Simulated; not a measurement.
The numbers below are computed, except where a source is named.
Task: These are the eigenvalues of the occupied orbitals of an atom or ion with whole-number occupations (hartree). Level of theory: non-relativistic Kohn-Sham, r2SCAN, spin-polarised, spherical densities, point nucleus; meta-GGA in the generalised Kohn-Sham scheme (a radial shooting solver on a logarithmic mesh with Libxc functionals).

| orbital | eigenvalue |
|---|---|
| 1s down | -4037.857 |
| 1s up | -4037.857 |
| 2s up | -708.4067 |
| 2s down | -708.4055 |
| 2p up | -686.1649 |
| 2p down | -686.1641 |
| 3s up | -182.1453 |
| 3s down | -182.0781 |
| 3p up | -171.1899 |
| 3p down | -171.1296 |
| 3d up | -150.7456 |
| 3d down | -150.7038 |
| 4s up | -47.90568 |
| 4s down | -47.89701 |
| 4p up | -42.74482 |
| 4p down | -42.73285 |
| 4d up | -33.12201 |
| 4d down | -33.10101 |
| 4f up | -19.78208 |
| 4f down | -19.73751 |
| 5s up | -11.35782 |
| 5s down | -11.15536 |
| 5p up | -9.30027 |
| 5p down | -9.08622 |
| 5d up | -5.67367 |
| 5d down | -5.43983 |
| 6s up | -2.37987 |
| 6s down | -2.25385 |
| 6p up | -1.77900 |
| 6p down | -1.68324 |
| 5f up | -1.47571 |

Which element is it, and in what charge state? The configuration may be excited. Open shells, if any, are filled with parallel spins first.

Result: Z = 96, curium, charge +3: Cm3+ in [Rn] 5f7. The list shows which subshells hold electrons but not how many an open one holds; the 1s level, -4037.9 hartree, gives Z - s = 89.9 by -(Z - s)^2/2, which with screening narrows Z to a few neighbours, and the depths of the outer levels then fix element, charge and occupations together.

Time and hardware: the run behind this needed 0.43 s of wall time on one thread (processor not recorded).
